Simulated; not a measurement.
CHNS, SMILES `N=C=S` (charge 0, multiplicity 1).

Cartesian coordinates (Å):
SMILES: C(=N)=S
```xyz
4

N     -0.7750    -0.3091    -0.0105
C      0.4005    -0.0691    -0.0022
S      1.9599     0.0938     0.0037
H     -1.5855     0.2844     0.0090
```
Charge 0, multiplicity 1.

Frozen-core energies in cc-pVDZ from the program at a geometry from B3LYP-D3(BJ)/def2-TZVP; the HF reference has <S^2> = 0.00 and the T1 diagnostic is 0.020.

```tsv
level	energy (Ha)
HF	-490.42000
MP2	-490.83864
CCSD	-490.85113
```

### Question
Estimate the energies of CCSD(T), CCSDT and CCSDT(Q), and give each level's difference from CCSDT(Q).

### Answer

| level | energy (Ha) | difference from CCSDT(Q) (mHa) |
|---|---|---|
| MP2 | -490.83864 | 35.39 |
| CCSD | -490.85113 | 22.90 |
| CCSD(T) | -490.87148 | 2.54 |
| CCSDT | -490.87213 | 1.90 |
| CCSDT(Q) | -490.87403 | 0.00 |
